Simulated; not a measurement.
The gradient vanishes at this geometry of C2H6Si3.

```xyz
11

C      0.3528    -1.2297    -0.2792
Si     1.5614     0.2091    -0.1999
Si     0.4265     1.9547     0.2933
Si    -1.4920     0.7638     0.3676
C     -1.0727    -0.8709     0.0040
H      0.4554    -1.6865    -1.2760
H      0.7145    -1.9977     0.4223
H      2.9922    -0.0607    -0.4676
H      0.7327     3.3816     0.5080
H     -2.8722     1.2139     0.6607
H     -1.7986    -1.6776    -0.0331
```
Charge 0, spin multiplicity 1.

Question: Is this stationary point a minimum or a saddle point for PBE0/def2-TZVP, restricted as run? Give the evidence from the Hessian.

Answer: First-order saddle, 88i cm⁻¹. Vibrational wavenumbers (cm⁻¹): 88i, 213, 283, 320, 361, 416 (the lowest ones). The lowest imaginary mode moves mainly H9, H6, H7, H8. Stepping along it and relaxing lowers the energy by 0.010 eV: the bonds are kept (that point against this one: another conformation, C–C–Si–Si torsions 6/15° against 0°), and the point group is then C1 (minimum). Another start of this set ends 0.71 eV lower than the final point (bonds 3 C–H, 4 C–Si, 3 H–Si, 2 Si–Si; C1).
